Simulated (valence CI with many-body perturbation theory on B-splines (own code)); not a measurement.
Results of a calculation; reference values are marked as such.
**Sm LVI: what the settings do**

Level of theory: relativistic CI+MBPT: five valence electrons over a frozen Dirac-Fock core [He], a basis of 6 s, 6 p, 5 d, 3 f, 1 g functions for each j, with the one-electron correlation potential Σ1 (screened to all orders), the two-electron term Σ2, the three-electron term Σ3, Breit, model QED; selected single and double excitations, second order for the rest, scaled by the run's own slope (own B-spline code, finite nucleus).

No measured spectrum was set against this ion. As an estimate, large intervals hold to a few tenths of a per cent, small ones and those within an open d or f shell to about a per cent. Among the levels kept, up to 2500 cm⁻¹ of a level comes from second order outside the variational space, and about a tenth of that is noise between levels of different J, which matters for small intervals.

The reference run has the lowest level (2s^2 2p1/2^2 2p3/2) J=3/2 and an ionisation energy of 11337.3 eV. Its largest variational space holds 10000 state functions.

Levels are named by their leading jj configuration (3d3/2^4 stands for four electrons in 3d with j = 3/2), which in mixed levels can hold well under half, so a name can repeat and another be missing. Letters in brackets count levels of one name in rising energy.

Changed runs:
A. Breit term on → off
B. shift of the energy in Σ1 (hartree) 0 → 40
C. lowest core n in screening and Σ2 1 → 2; Breit term on → off
D. correlating orbitals by l 3 3 3 2 1 → 0 0 0 0 0 (bad on purpose)

Excitation energies of the reference run in cm⁻¹, and shifts in cm⁻¹:

```csv
Level,Reference,A,B,D
(2s^2 2p1/2 2p3/2^2) J=3/2,4925510,+71686,+14,-2026
(2s^2 2p1/2 2p3/2^2) J=5/2,5101720,+118152,+14,-174
(2s^2 2p1/2 2p3/2^2) J=1/2,5417090,+59986,+15,-220
(2s 2p1/2^2 2p3/2^2) J=5/2,7063340,+27064,-10,+376
(2s 2p1/2^2 2p3/2^2) J=1/2,7734080,-19144,-10,+5059
(2s 2p1/2^2 2p3/2^2) J=3/2,7746140,+11753,-10,+6427
(2s^2 2p3/2^3) J=3/2,10354300,+148284,+29,-1818
(2s 2p1/2 2p3/2^3) J=3/2 [a],12170300,+73706,+4.3,-1122
(2s 2p1/2 2p3/2^3) J=5/2,12466200,+119652,+4.3,+2231
(2s 2p1/2 2p3/2^3) J=1/2,12847000,+72112,+4.4,+4280
(2s 2p1/2 2p3/2^3) J=3/2 [b],12928900,+99058,+4.3,+6021
(2p1/2^2 2p3/2^3) J=3/2,15289300,+10443,-20,+13537
Ionisation energy (eV),11337.3,+8.2,+0.0056,-1.2
```

Run C: It gave no result: the setting left no core shell for the response of the core. The program said: "need at least one array to concatenate".

Cost: 5 timed runs behind this (1 unconverged or failed) lasted 6.5 to 14 s of wall time each (median 13 s), on one thread of Intel Xeon Platinum 8375C (Ice Lake). The hosts were shared with other jobs.
